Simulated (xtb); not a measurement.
C2H6Al2Cl4, triplet, geometry from GFN2-xTB of the parent state (such geometries of metal compounds can be far from the true shape) (a higher spin typed on purpose: for a closed-shell molecule this is an excited state); GFN0-xTB (xtb).

Here is a job for xtb.
```
$ xtb mol.xyz --gfn 0 --chrg 0 --uhf 2 --json

# file mol.xyz
14

Al     1.28354974    -0.00405151    -0.04293520
Al    -1.28327650     0.00430630    -0.05042458
C      0.00687997     1.75758629    -0.39657645
H      0.87197614     2.30426671     0.01970951
H     -0.85705231     2.30989658     0.01466463
H      0.01070645     1.96950739    -1.47152813
Cl     1.90567531    -0.01135752     1.88696771
Cl     2.56716234    -0.00392659    -1.61095405
C     -0.00453054    -1.75539543    -0.40619720
H     -0.87203976    -2.30432603     0.00202799
H      0.85698869    -2.30995590     0.00707288
H     -0.00206167    -1.96144605    -1.48229355
Cl    -1.91668763     0.00108843     1.87581498
Cl    -2.55768920     0.01276038    -1.62590713
```

The log (banner, timings and long lists left out):

```
   ID    Z sym.   atoms
    1   13 Al     1, 2
    2    6 C      3, 9
    3    1 H      4-6, 10-12
    4   17 Cl     7, 8, 13, 14

           -------------------------------------------------
          |                Calculation Setup                |
           -------------------------------------------------

           -------------------------------------------------
          |                 G F N 0 - x T B                 |
           -------------------------------------------------

          ...................................................
          :                      SETUP                      :
          :.................................................:
          :  # basis functions                  80          :
          :  # atomic orbitals                  74          :
          :  # shells                           34          :
          :  # electrons                        48          :
          :  electronic temp.          300.0000000     K    :
          :  accuracy                    1.0000000          :
          :  -> integral cutoff          0.2500000E+02      :
          :  -> integral neglect         0.1000000E-07      :
          ...................................................

         :::::::::::::::::::::::::::::::::::::::::::::::::::::
         ::                     SUMMARY                     ::
         :::::::::::::::::::::::::::::::::::::::::::::::::::::
         :: total energy             -27.258387809547 Eh    ::
         :: gradient norm              0.155848889779 Eh/a0 ::
         :: HOMO-LUMO gap              0.317283503376 eV    ::
         ::.................................................::
         :: H0 energy                -27.302671407366 Eh    ::
         :: repulsion energy           0.161939429146 Eh    ::
         :: electrostat energy        -0.110858949132 Eh    ::
         :: -> Gsolv                   0.000000000000 Eh    ::
         ::    -> Gsasa                0.000000000000 Eh    ::
         ::    -> Gshift               0.000000000000 Eh    ::
         :: dispersion energy         -0.006796882195 Eh    ::
         :: short-range corr.          0.000000000000 Eh    ::
         :: add. restraining           0.000000000000 Eh    ::
         :: total charge               0.000000000000 e     ::
         :::::::::::::::::::::::::::::::::::::::::::::::::::::

           -------------------------------------------------
          |                Property Printout                |
           -------------------------------------------------

    * Orbital Energies and Occupations

         #    Occupation            Energy/Eh            Energy/eV
      -------------------------------------------------------------
         1        2.0000           -0.9943158             -27.0567
       ...           ...                  ...                  ...
        13        2.0000           -0.4799201             -13.0593
        14        2.0000           -0.4681341             -12.7386
        15        2.0000           -0.4644360             -12.6379
        16        2.0000           -0.4630500             -12.6002
        17        2.0000           -0.4585686             -12.4783
        18        2.0000           -0.4584629             -12.4754
        19        2.0000           -0.4554190             -12.3926
        20        2.0000           -0.4541240             -12.3573
        21        2.0000           -0.4498111             -12.2400
        22        2.0000           -0.4485923             -12.2068
        23        1.9999           -0.4406806             -11.9915
        24        1.0001           -0.4221325             -11.4868
        25        0.9978           -0.1979935              -5.3877 (HOMO)
        26        0.0022           -0.1863336              -5.0704 (LUMO)
        27                         -0.1768144              -4.8114
        28                         -0.1601118              -4.3569
        29                         -0.1574152              -4.2835
        30                         -0.1435026              -3.9049
        31                         -0.1235011              -3.3606
        32                         -0.1076836              -2.9302
        33                         -0.0908909              -2.4733
        34                         -0.0795020              -2.1634
        35                         -0.0771906              -2.1005
        36                         -0.0739206              -2.0115
       ...                                ...                  ...
        74                          5.0813841             138.2715
      -------------------------------------------------------------
                  HL-Gap            0.0116600 Eh            0.3173 eV
             Fermi-level            0.0000000 Eh            0.0000 eV

     #   Z          covCN         q      C6AA      α(0)
     1  13 Al       4.011     0.323   138.849    22.946
     2  13 Al       4.011     0.323   138.849    22.946
     3   6 C        4.296    -0.361    31.421     8.061
     4   1 H        0.933     0.153     1.369     1.830
     5   1 H        0.933     0.153     1.369     1.830
     6   1 H        0.924     0.159     1.334     1.806
     7  17 Cl       0.769    -0.207   103.510    15.551
     8  17 Cl       0.769    -0.221   103.961    15.585
     9   6 C        4.296    -0.361    31.421     8.061
    10   1 H        0.933     0.153     1.369     1.830
    11   1 H        0.933     0.153     1.369     1.830
    12   1 H        0.924     0.159     1.334     1.806
    13  17 Cl       0.769    -0.207   103.510    15.551
    14  17 Cl       0.769    -0.221   103.961    15.585

 Mol. C6AA /au·bohr⁶  :       6710.426435
 Mol. C8AA /au·bohr⁸  :     329083.147431
 Mol. α(0) /au        :        135.216356

Wiberg/Mayer (AO) data.
largest (>0.10) Wiberg bond orders for each atom

 ---------------------------------------------------------------------------
     #   Z sym  total        # sym  WBO       # sym  WBO       # sym  WBO
 ---------------------------------------------------------------------------
     1  13 Al   2.918 --     8 Cl   0.821     7 Cl   0.809     2 Al   0.455
                             3 C    0.316     9 C    0.316
     2  13 Al   2.918 --    14 Cl   0.821    13 Cl   0.809     1 Al   0.455
                             3 C    0.316     9 C    0.316
     3   6 C    3.650 --     6 H    0.931     5 H    0.885     4 H    0.885
                             1 Al   0.316     2 Al   0.316     9 C    0.170
     4   1 H    0.993 --     3 C    0.885
     5   1 H    0.993 --     3 C    0.885
     6   1 H    0.980 --     3 C    0.931
     7  17 Cl   0.940 --     1 Al   0.809
     8  17 Cl   0.918 --     1 Al   0.821
     9   6 C    3.650 --    12 H    0.931    10 H    0.885    11 H    0.885
                             2 Al   0.316     1 Al   0.316     3 C    0.170
    10   1 H    0.993 --     9 C    0.885
    11   1 H    0.993 --     9 C    0.885
    12   1 H    0.980 --     9 C    0.931
    13  17 Cl   0.940 --     2 Al   0.809
    14  17 Cl   0.918 --     2 Al   0.821
 ---------------------------------------------------------------------------

Topologies differ in total number of bonds
Writing topology from bond orders to xtbtopo.mol

 dipole moment from electron density (au)
     X       Y       Z
   0.0028   0.0026  -0.9511  total (Debye):    2.417

           -------------------------------------------------
          | TOTAL ENERGY              -27.258387809547 Eh   |
          | GRADIENT NORM               0.155848889779 Eh/α |
          | HOMO-LUMO GAP               0.317283503376 eV   |
           -------------------------------------------------

normal termination of xtb
```
